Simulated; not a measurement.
A structure relaxed at PBE-D4/def2-SVP, charge 0, quintet:

Cartesian coordinates in Å:
```
Fe -0.421 -0.383 0.017
O -2.463 -1.133 0.537
H -2.356 -2.029 0.153
H -2.921 -0.645 -0.182
O -0.441 -2.588 -0.735
H 0.112 -2.828 0.046
H 0.126 -2.746 -1.513
O -0.366 1.129 1.281
C 0.033 1.147 2.489
C -0.060 2.531 3.158
F -1.340 2.954 3.171
F 0.671 3.430 2.470
F 0.387 2.514 4.433
C 0.540 0.055 3.227
C 0.670 -1.222 2.666
C 1.238 -2.372 3.512
F 2.314 -2.912 2.901
F 0.311 -3.347 3.644
F 1.609 -1.977 4.746
O 0.352 -1.570 1.474
H 0.853 0.214 4.265
O -1.595 0.145 -1.577
C -1.218 0.666 -2.682
C -2.383 1.052 -3.611
F -3.136 -0.038 -3.880
F -1.962 1.568 -4.785
F -3.175 1.963 -3.010
C 0.102 0.894 -3.101
C 1.204 0.571 -2.280
C 2.631 0.835 -2.794
F 3.308 -0.332 -2.885
F 3.296 1.637 -1.942
F 2.639 1.416 -4.014
O 1.159 0.058 -1.117
H 0.281 1.341 -4.084
```

Problem. Give its formula, name or SMILES.

Solution. cis-Fe(H2O)2(hfac)2 (C10H6F12FeO6).

Problem. Summarise the bond lengths by kind (pairs closer than 1.2 times the sum of covalent radii, bridged metal pairs left out).

Solution. 12 × C–F 1.35 Å; 8 × C–C 1.40 to 1.54 Å; 6 × Fe–O 1.97 to 2.33 Å; 4 × C–O 1.27 to 1.28 Å; 4 × H–O 0.98 to 0.99 Å; 2 × C–H 1.10 Å. The metal has 6 neighbours: O 2.24 Å, O 2.33 Å, O 1.97 Å, O 2.03 Å, O 2.05 Å, O 1.99 Å.

Single mean-field runs in def2-SVP are fitted with def2-universal-jkfit.

The PBE-D4/def2-SVP relaxation behind this (35 atoms in its input) took 3 min on one NVIDIA H100 GPU, with 2 threads of AMD EPYC 7R13. Command: `dft run in.yaml --threads 2 --pin off --events-out ev --progress --plain --max-ram 22528MiB --backend cuda --devices 0, --max-vram 18GiB`. The host and GPU were shared, so the time is rough. The program was a development build.
